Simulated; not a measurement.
Reactions of `B[Si](O)(O)F`.

Isolated molecules relaxed with PBE0-D4/def2-TZVP; ΔE leaves out vibrations. CCSD(T)/CBS adds triple-zeta CCSD(T) − MP2 to the extrapolated MP2 energy (def2 sets, frozen cores). This one scheme is used for every species. def2 core potentials past Kr. For Sn outer-core shells are correlated without core-valence functions, which leaves a few kJ/mol of doubt a bond. One conformer a species, not always the lowest.

```json
{"reaction": "`B[Si](O)(O)F` + H₂ → `B[SiH](O)F` + H₂O", "CCSD(T)/CBS(def2) (kJ/mol)": "?"}
{"reaction": "`B[Si](O)(O)F` + `C=[CH][SnH3]` → `B[C](=C)[SnH3]` + `O[SiH](O)F`", "CCSD(T)/CBS(def2) (kJ/mol)": "-57"}
{"reaction": "`B[Si](O)(O)F` + H–F → `O[Si](O)(F)F` + BH₃", "CCSD(T)/CBS(def2) (kJ/mol)": "-176"}
{"reaction": "`B[Si](O)(O)F` → `OB(O)[SiH2]F`", "CCSD(T)/CBS(def2) (kJ/mol)": "-43"}
{"reaction": "`B[Si](O)(O)F` → `BO` + `O[Si]F`", "CCSD(T)/CBS(def2) (kJ/mol)": "86"}
{"reaction": "`B[Si](O)(O)F` → `BF` + `O[Si]O`", "CCSD(T)/CBS(def2) (kJ/mol)": "123"}
{"reaction": "`B[Si](O)(O)F` + H–F → `B[Si](O)(F)F` + H₂O", "CCSD(T)/CBS(def2) (kJ/mol)": "?"}
{"reaction": "`B[Si](O)(O)F` + `N[SiH2]F` → `O[Si](O)(F)N[SiH2]F` + BH₃", "CCSD(T)/CBS(def2) (kJ/mol)": "-104"}
{"reaction": "`B[Si](O)(O)F` → `BO[SiH](O)F`", "CCSD(T)/CBS(def2) (kJ/mol)": "?"}
{"reaction": "`B[Si](O)(O)F` + HCl → `B[Si](O)(F)Cl` + H₂O", "CCSD(T)/CBS(def2) (kJ/mol)": "3"}
```

**Question.** Fill in the missing values. (An estimate is asked.)

**Answer.** The program gave: `B[Si](O)(O)F` + H₂ → `B[SiH](O)F` + H₂O: +102.9 kJ/mol; `B[Si](O)(O)F` + H–F → `B[Si](O)(F)F` + H₂O: -43.2 kJ/mol; `B[Si](O)(O)F` → `BO[SiH](O)F`: -161.0 kJ/mol.

Largest T1 diagnostic: 0.015, for `O[Si]O`.

Wall-clock times of runs on species here (2 to 12 atoms): PBE0-D4/def2-TZVP relaxation (21 runs), 0.15 s to 3.1 min each on 2 to 4 threads, plus one NVIDIA H100 GPU for one of the runs; PBE0-D4/def2-TZVP vibrational analysis (19 runs), 0.15 s to 3.1 min each on 2 threads. They ran on various AMD EPYC, Arm Neoverse and Intel Xeon processors (where recorded). Some hosts and some GPUs were shared, so the times are rough. The program was a development build.
